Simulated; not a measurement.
The einsteinium ion Es66+, 33 electrons, occupied as [Ar] 3d10 4s2 4p3.

Method: Dirac Kohn-Sham, exchange-only PBE, spin-unpolarised, spherical densities, finite nucleus; open shells fill j = l - 1/2 first; Fermi nuclear charge, rms radius 5.85 fm (estimated from 0.836 A^(1/3) + 0.57 fm); computed with a radial shooting solver on a logarithmic mesh with Libxc functionals.

Energy parts (eV):
part                   energy
total              -819527.69
kinetic            1074603.13
electron-nucleus  -2012653.36
Hartree             128811.00
exchange            -10288.48

Orbitals (lengths in bohr, moments of r in powers of bohr; r(90%) holds 90 % of the orbital's charge):
orbital  occ.  eigenvalue (eV)  r(90%)  small-component weight
1s1/2       2        -142824.1  0.0228                1.51e-01
2s1/2       2        -30819.20  0.0800                3.63e-02
2p1/2       2        -29989.81  0.0687                3.66e-02
2p3/2       4        -24421.58  0.0835                3.00e-02
3s1/2       2        -10863.88   0.191                1.30e-02
3p1/2       2        -10491.18   0.183                1.30e-02
3p3/2       4        -9131.771   0.208                1.11e-02
3d3/2       4        -8566.605   0.185                1.09e-02
3d5/2       6        -8298.638   0.191                1.05e-02
4s1/2       2        -5310.271   0.365                5.99e-03
4p1/2       2        -5143.509   0.361                5.91e-03
4p3/2       1        -4668.532   0.397                5.30e-03

The highest occupied level is 4p3/2 at -4668.5 eV. The electron density at the nucleus is 1.122e+07 e/bohr^3. Summed over all electrons, <r^2> = 0.7436 bohr^2, which gives a Langevin (diamagnetic) susceptibility term of -0.589 x 10^-6 cm^3/mol.

Run time: the calculation behind this took 0.09 s of wall time on one thread (processor not recorded).
